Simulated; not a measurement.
The numbers below are computed, except where a source is named.
Cf17+, 81 electrons, occupied as [Hg] 5f1. Level of theory: scalar-relativistic Kohn-Sham, BLYP, spin-polarised, spherical densities, finite nucleus; open shells are filled with parallel spins first (spin-orbit coupling, left out, can overturn this in heavy ions); Fermi nuclear charge, rms radius 5.84 fm (estimated from 0.836 A^(1/3) + 0.57 fm) (a radial shooting solver on a logarithmic mesh with Libxc functionals).

X-ray form factor f0, the Fourier transform of the density (f0(0) = 81):

| sin(theta)/lambda (1/angstrom) | f0 (electrons) |
|---|---|
| 0.05 | 80.686 |
| 0.1 | 79.762 |
| 0.15 | 78.274 |
| 0.2 | 76.297 |
| 0.25 | 73.922 |
| 0.3 | 71.251 |
| 0.4 | 65.425 |
| 0.5 | 59.526 |
| 0.6 | 54.028 |
| 0.8 | 44.953 |
| 1 | 38.232 |
| 1.25 | 31.920 |
| 1.5 | 26.901 |
| 2 | 19.515 |

Timing: the run behind this took 0.29 s on one thread (processor not recorded).
